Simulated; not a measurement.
Values are calculated unless marked as measured or tabulated.
All-electron atom: the strontium ion Sr13+ in [Ar] 3d(3/2: 3, 5/2: 4). Level of theory: Dirac Kohn-Sham, BLYP, spin-unpolarised, spherical densities, finite nucleus; Fermi nuclear charge, rms radius 4.224 fm (a radial shooting solver on a logarithmic mesh with Libxc functionals).

Normalised radial functions P(r) = r R(r) (large component), r in bohr:

```
   r/bohr * 2p3/2, o 3s1/2, + 3p3/2 (the largest magnitude, 2.51, reaches the edge; | marks zero, & curves that meet)
 0.004074                             &  o
 0.005097                             &  o
 0.006377                             +*  o
 0.007978                             +*  o
 0.009981                             |&   o
  0.01249                             |+*  o
  0.01562                             |+ *  o
   0.0197                             | + * o
  0.02465                             |  + o*
  0.03083                             |   +o   *
  0.03858                             |  o +      *
  0.04826                             o      +       *
  0.06038                          o  |       +          *
  0.07554                       o     |        +             *
   0.0945                    o        |         +               *
   0.1192                   o         |       +                  *
   0.1491                     o       |    +                   *
   0.1865                          o  +                    *
   0.2334                       +     |   o           *
    0.292                 +           |         *o
   0.3653             +               |    *           o
    0.457            +                | *               o
   0.5717               +             |*            o
    0.721                    +        *        o
    0.902                        +    *   o
    1.128                           + *o
    1.412                             &
```

2p3/2: eigenvalue -2234.6 eV, 0 radial nodes, <r> = 0.151 bohr, 90 % of the charge inside 0.246 bohr. 3s1/2: eigenvalue -639.54 eV, 2 radial nodes at r = 0.0502, 0.209 bohr, <r> = 0.474 bohr, 90 % of the charge inside 0.698 bohr. 3p3/2: eigenvalue -557.83 eV, 1 radial node at r = 0.188 bohr, <r> = 0.477 bohr, 90 % of the charge inside 0.716 bohr.

The run behind this took 0.05 s of wall time on one thread (processor not recorded).
